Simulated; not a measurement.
Bonds to the group Y in Y-Sb(OH)2. Isolated molecules, 0 K electronic values unless said otherwise. Each species was relaxed from one start; no search for lower structures was made at this level. In the def2 sets, heavy atoms carry core potentials. Strings in code marks are SMILES.

All values below come from CAM-B3LYP-D3(BJ)/def2-TZVP // B3LYP-D3(BJ)/def2-SVP.

```json
[
 {"species": "Y = methyl (`[OH][Sb]([OH])[CH3]` (O–Sb–O–H torsion -90°, O–Sb–O–H torsion -51°))", "LUMO (eV)": "0.16", "HOMO (eV)": "-8.65"},
 {"species": "Y = isopropyl (`[Sb]([CH](C)C)([OH])[OH]`)", "LUMO (eV)": "(withheld)", "HOMO (eV)": "(withheld)"},
 {"species": "Y = n-butyl (`[Sb]([OH])([CH2]CCC)[OH]`)", "LUMO (eV)": "0.13", "HOMO (eV)": "(withheld)"},
 {"species": "Y = vinyl (`[Sb]([CH]=C)([OH])[OH]`)", "LUMO (eV)": "-0.09", "HOMO (eV)": "-8.76"},
 {"species": "Y = phenyl", "LUMO (eV)": "-0.16", "HOMO (eV)": "-8.50"},
 {"species": "Y = trifluoromethyl (`[OH][Sb]([OH])[C](F)(F)F` (H–O–Sb–O torsion 53°, O–Sb–O–H torsion 98°))", "LUMO (eV)": "-0.66", "HOMO (eV)": "-9.56"},
 {"species": "Y = 2,2,2-trifluoroethyl", "LUMO (eV)": "-0.18", "HOMO (eV)": "-9.22"},
 {"species": "Y = but-3-enyl (`[OH][Sb]([OH])[CH2]CC=C`)", "LUMO (eV)": "(withheld)", "HOMO (eV)": "-8.35"}
]
```

Complete the blanks.


- Y = isopropyl (`[Sb]([CH](C)C)([OH])[OH]`), LUMO (eV): 0.12
- Y = isopropyl (`[Sb]([CH](C)C)([OH])[OH]`), HOMO (eV): -8.19
- Y = n-butyl (`[Sb]([OH])([CH2]CCC)[OH]`), HOMO (eV): -8.37
- Y = but-3-enyl (`[OH][Sb]([OH])[CH2]CC=C`), LUMO (eV): 0.04
